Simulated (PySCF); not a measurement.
Cost against size for one kind of job: PySCF 2.14.0, PBE0-D3(BJ)/def2-SVP geometry optimisation, gas phase, def2 core potentials past Kr; work: geometry optimisation from a GFN2-xTB start. Hardware: one thread, Arm Neoverse V1, no GPU, on a shared host. The host was shared with other jobs, so the times are rough.

| species (SMILES) | atoms | electrons | basis functions | SCF cycles | gradient evaluations | wall time |
| --- | --- | --- | --- | --- | --- | --- |
| C[CH2][In]([Cl])[Cl] | 10 | 100 | 115 | 56 | 10 | ? |
| N#[C][Ag](<-[OH2])(<-[OH2])[C]#N (doublet state) | 11 | 93 | 135 | 191 | 22 | 4.9 min |
| C=Cc1ccc(C=O)cc1 | 18 | 70 | 180 | 36 | 5 | 90 s |
| CC[C@@H](O)c1cccc(OC)c1 | 26 | 90 | 238 | 49 | 7 | ? |
| CC[SiH2]N(C(C)C)C(C)C | 31 | 90 | 249 | 89 | 14 | 15 min |

Task: Estimate the withheld figures.

Result: `C[CH2][In]([Cl])[Cl]`: 62 s; `CC[C@@H](O)c1cccc(OC)c1`: 5.9 min.

Task: With all rows, how does the wall time grow with the number of basis functions N?

Result: A straight line through log(time) against log(N) has slope 2.3 between N = 115 and 249, and the rows scatter about it by a factor of about 2.4 (standard error of the fit). This is a fit to these rows, whose iteration counts differ, not the method's formal scaling.

Task: Which species took longest, and how many times the shortest run?

Result: `CC[SiH2]N(C(C)C)C(C)C`, at 15 min: about 15 times the shortest (62 s).
